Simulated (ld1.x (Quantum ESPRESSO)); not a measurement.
## PBE PAW dataset for F, scalar-relativistic all-electron reference.

Input for ld1.x (Quantum ESPRESSO) 7.5:

```
&input
   title='F', zed=9., rel=1, dft='PBE', iswitch=3,
   config='[He] 2s1.75 2p5.25 3d-2',
   nld=3, rlderiv=1.15, eminld=-4.0, emaxld=5.0, deld=0.02
 /
 &inputp
   pseudotype=3, lpaw=.true., tm=.true., lloc=-1, rcloc=0.75,
   nlcc=.true., rcore=0.70,
   which_augfun='PSQ', rmatch_augfun_nc=.true.,
   file_pseudopw='F.UPF', file_wfcaegen='ae.wfc', file_wfcncgen='nc.wfc', file_beta='beta', file_chi='chi', file_wfcusgen='us.wfc'
 /
6
2S  1  0   1.75   0.00  0.60  0.75  0.0
2S  1  0   0.00  -1.50  0.60  0.75  0.0
2P  2  1   5.25   0.00  1.00  1.05  0.0
2P  2  1   0.00   1.50  1.00  1.05  0.0
3D  3  2  -2.00   0.40  1.00  1.05  0.0
3D  3  2  -2.00   2.40  1.00  1.05  0.0
 &test
   configts(1)='2s1.75 2p5.25'
 /
```

Command:

```bash
ld1.x < F.in > F.out
```

Resulting log (shortened: banner, matrices, multipoles, cross overlaps and the repeated all-electron block are left out):

```
Program LD1 v.7.5
     --------------------------- All-electron run ----------------------------

     F
     scalar relativistic calculation

     atomic number is  9.00
     dft =PBE   lsd =0 sic =0 latt =0  beta=0.20 tr2=1.0E-14
     Exchange-correlation= PBE
                           (   1   4   3   4   0   0   0)
     mesh =1105 r(mesh) =  99.76081 a.u. xmin = -7.00 dx = 0.01250
     1 Ry =  13.60569312 eV, c = 137.03599908

     n l     nl                  e(Ry)          e(Ha)          e(eV)
     1 0     1S 1( 2.00)       -48.7688       -24.3844      -663.5340
     2 0     2S 1( 1.75)        -2.2066        -1.1033       -30.0218
     2 1     2P 1( 5.25)        -0.8247        -0.4124       -11.2210

     final scf error:  6.3E-15 reached in  28 iterations

     Etot =    -199.143986 Ry,     -99.571993 Ha,   -2709.491965 eV

     Ekin =     198.976598 Ry,      99.488299 Ha,    2707.214525 eV
     Encl =    -476.980055 Ry,    -238.490028 Ha,   -6489.644255 eV
     Eh   =      99.247662 Ry,      49.623831 Ha,    1350.333236 eV
     Exc  =     -20.388191 Ry,     -10.194096 Ha,    -277.395470 eV

     normalization and overlap integrals

     s(1S/1S) =  1.000000  <r> =   0.1763  <r2> =    0.0420  r(max) =   0.1139
     s(2S/2S) =  1.000000  <r> =   1.0031  <r2> =    1.2272  r(max) =   0.7617
     s(2P/2P) =  1.000000  <r> =   1.1037  <r2> =    1.6332  r(max) =   0.7066

     ------------------------ End of All-electron run ------------------------

     --------------------- Generating PAW atomic setup --------------------

      Generating local potential from pseudized AE potential:
      Matching radius rcloc =   0.7500

      Local pseudo, rcloc= 0.743 Estimated cut-off energy=    43.96 Ry

      Computing core charge for nlcc:

       r > 0.71 : true rho core
       r < 0.71 : rho core = a sin(br)/r    a=   0.10  b=   4.03

      Integrated core pseudo-charge :   0.02
      Wfc-us  2S rcutus= 0.743  Estimated cut-off energy=    79.97 Ry
      Wfc-us  2S rcutus= 0.743  Estimated cut-off energy=    81.14 Ry
      Wfc-us  2P rcutus= 1.054  Estimated cut-off energy=    69.52 Ry
      Wfc-us  2P rcutus= 1.054  Estimated cut-off energy=    82.04 Ry
      Wfc-us  3D rcutus= 1.054  Estimated cut-off energy=    91.53 Ry
      Wfc-us  3D rcutus= 1.054  Estimated cut-off energy=    93.36 Ry

     Required augmentation: PSQ   radius:    1.050000

     Q pseudized with Bessel functions
     Expected ecutrho=     660.7674 due to l1=  0   l2=  2

     Estimated PAW energy =  -58.732089 Ryd

     ------------------- End of pseudopotential generation -------------------

     Computing logarithmic derivative in   1.14344
     Computing logarithmic derivative in   1.14344
     Computing the partial wave expansion
     R is outside the sphere for l=    0 j= 0.00
     R is outside the sphere for l=    0 j= 0.00
     R is outside the sphere for l=    1 j= 0.00
     R is outside the sphere for l=    1 j= 0.00
     R is outside the sphere for l=    2 j= 0.00
     R is outside the sphere for l=    2 j= 0.00

     ---------------------- Testing the pseudopotential ----------------------

     F
     scalar relativistic calculation

     atomic number is  9.00   valence charge is  7.00
     dft = SLA  PW   PBX  PBC   lsd =0 sic =0 latt =0  beta=0.20 tr2=1.0E-14
     mesh =1105 r(mesh) =  99.76081 xmin = -7.00 dx = 0.01250

     n l     nl             e AE (Ry)        e PS (Ry)    De AE-PS (Ry)
     1 0     2S   1( 1.75)       -2.20656       -2.20662        0.00006
     2 1     2P   1( 5.25)       -0.82473       -0.82474        0.00001

     eps = 3.5E-16  iter =  4

     Etot =    -199.143986 Ry,     -99.571993 Ha,   -2709.491965 eV
     Etotps =   -58.732243 Ry,     -29.366122 Ha,    -799.092876 eV

     Ekin =      50.014522 Ry,      25.007261 Ha,     680.482235 eV
     Encl =    -130.748649 Ry,     -65.374325 Ha,   -1778.925996 eV
     Ehrt =      42.390069 Ry,      21.195035 Ha,     576.746273 eV
     Ecxc =     -20.388185 Ry,     -10.194093 Ha,    -277.395389 eV
     (Ecc =      -0.010063 Ry,      -0.005032 Ha,      -0.136920 eV)

     ---------------------- End of pseudopotential test ----------------------
```

The ghost test of this file was not conclusive. Its overlap operator is not positive definite in a basis up to 400 Ry (lowest eigenvalue d -1.51), so the file is unfit for use: the generalised eigenproblem breaks down once the basis is large enough, and its test numbers describe a broken file.

Generation and configuration tests took about 1.3 s on one core of a shared server CPU.

Transferability test of the new file with ld1.x, input:

```
&input
   title='F', zed=9., rel=1, dft='PBE', iswitch=2,
   config='[He] 2s1.75 2p5.25 3d-2'
 /
 &test
   file_pseudo='F.UPF', nconf=8,
   configts(1)='2s1.75 2p5.25',
   configts(2)='2s2 2p5',
   configts(3)='2s2 2p4',
   configts(4)='2s2 2p3',
   configts(5)='2s1 2p6',
   configts(6)='2s2 2p1',
   configts(7)='2s2 2p2',
   configts(8)='2s2 2p5.3'
 /
```

```bash
ld1.x < F.test.in > F.test.out
```

Pseudopotential blocks of its output, shortened (energy terms left out):

```
     ---------------------- Testing the pseudopotential ----------------------

     n l     nl             e AE (Ry)        e PS (Ry)    De AE-PS (Ry)
     1 0     2S   1( 1.75)       -2.20656       -2.20662        0.00006
     2 1     2P   1( 5.25)       -0.82473       -0.82474        0.00001

     eps = 3.5E-16  iter =  4

     Etot =    -199.143986 Ry,     -99.571993 Ha,   -2709.491965 eV
     Etotps =   -58.732243 Ry,     -29.366122 Ha,    -799.092876 eV

     ---------------------- End of pseudopotential test ----------------------

          ---------------------- Testing the pseudopotential ----------------------

     n l     nl             e AE (Ry)        e PS (Ry)    De AE-PS (Ry)
     1 0     2S   1( 2.00)       -2.19758       -2.19762        0.00004
     2 1     2P   1( 5.00)       -0.81670       -0.81671        0.00001

     eps = 1.3E-16  iter =  6

     Etot =    -199.489330 Ry,     -99.744665 Ha,   -2714.190600 eV
     Etotps =   -59.077595 Ry,     -29.538798 Ha,    -803.791633 eV
     dEtot_ae =      -0.345343 Ry
     dEtot_ps =      -0.345352 Ry,   Delta E=       0.000009 Ry

     ---------------------- End of pseudopotential test ----------------------

          ---------------------- Testing the pseudopotential ----------------------

     n l     nl             e AE (Ry)        e PS (Ry)    De AE-PS (Ry)
     1 0     2S   1( 2.00)       -3.48292       -3.48294        0.00002
     2 1     2P   1( 4.00)       -2.08065       -2.08065        0.00000

     eps = 7.4E-15  iter =  8

     Etot =    -198.064175 Ry,     -99.032088 Ha,   -2694.800384 eV
     Etotps =   -57.652344 Ry,     -28.826172 Ha,    -784.400096 eV
     dEtot_ae =       1.079811 Ry
     dEtot_ps =       1.079899 Ry,   Delta E=      -0.000088 Ry

     ---------------------- End of pseudopotential test ----------------------

          ---------------------- Testing the pseudopotential ----------------------

     n l     nl             e AE (Ry)        e PS (Ry)    De AE-PS (Ry)
     1 0     2S   1( 2.00)       -4.99731       -4.99739        0.00008
     2 1     2P   1( 3.00)       -3.60167       -3.60167        0.00000

     eps = 1.1E-15  iter =  7

     Etot =    -195.242940 Ry,     -97.621470 Ha,   -2656.415526 eV
     Etotps =   -54.830977 Ry,     -27.415489 Ha,    -746.013451 eV
     dEtot_ae =       3.901046 Ry
     dEtot_ps =       3.901266 Ry,   Delta E=      -0.000219 Ry

     ---------------------- End of pseudopotential test ----------------------

          ---------------------- Testing the pseudopotential ----------------------

     n l     nl             e AE (Ry)        e PS (Ry)    De AE-PS (Ry)
     1 0     2S   1( 1.00)       -2.23280       -2.23290        0.00010
     2 1     2P   1( 6.00)       -0.84819       -0.84820        0.00001

     eps = 2.8E-15  iter =  6

     Etot =    -198.106554 Ry,     -99.053277 Ha,   -2695.376983 eV
     Etotps =   -57.694755 Ry,     -28.847378 Ha,    -784.977132 eV
     dEtot_ae =       1.037432 Ry
     dEtot_ps =       1.037488 Ry,   Delta E=      -0.000056 Ry

     ---------------------- End of pseudopotential test ----------------------

          ---------------------- Testing the pseudopotential ----------------------

     n l     nl             e AE (Ry)        e PS (Ry)    De AE-PS (Ry)
     1 0     2S   1( 2.00)       -8.57765       -8.57844        0.00079
     2 1     2P   1( 1.00)       -7.29740       -7.29693       -0.00047

     eps = 8.6E-15  iter =  7

     Etot =    -184.479831 Ry,     -92.239915 Ha,   -2509.975963 eV
     Etotps =   -44.067716 Ry,     -22.033858 Ha,    -599.571816 eV
     dEtot_ae =      14.664156 Ry
     dEtot_ps =      14.664527 Ry,   Delta E=      -0.000372 Ry

     ---------------------- End of pseudopotential test ----------------------

          ---------------------- Testing the pseudopotential ----------------------

     n l     nl             e AE (Ry)        e PS (Ry)    De AE-PS (Ry)
     1 0     2S   1( 2.00)       -6.70364       -6.70396        0.00032
     2 1     2P   1( 2.00)       -5.34782       -5.34776       -0.00006

     eps = 2.6E-16  iter =  7

     Etot =    -190.786158 Ry,     -95.393079 Ha,   -2595.777923 eV
     Etotps =   -50.374038 Ry,     -25.187019 Ha,    -685.373704 eV
     dEtot_ae =       8.357828 Ry
     dEtot_ps =       8.358205 Ry,   Delta E=      -0.000377 Ry

     ---------------------- End of pseudopotential test ----------------------

          ---------------------- Testing the pseudopotential ----------------------

     n l     nl             e AE (Ry)        e PS (Ry)    De AE-PS (Ry)
     1 0     2S   1( 2.00)       -1.86725       -1.86730        0.00005
     2 1     2P   1( 5.30)       -0.49676       -0.49678        0.00002

     eps = 7.0E-15  iter =  9

     Etot =    -199.685554 Ry,     -99.842777 Ha,   -2716.860368 eV
     Etotps =   -59.273843 Ry,     -29.636922 Ha,    -806.461724 eV
     dEtot_ae =      -0.541568 Ry
     dEtot_ps =      -0.541600 Ry,   Delta E=       0.000033 Ry

     ---------------------- End of pseudopotential test ----------------------
```
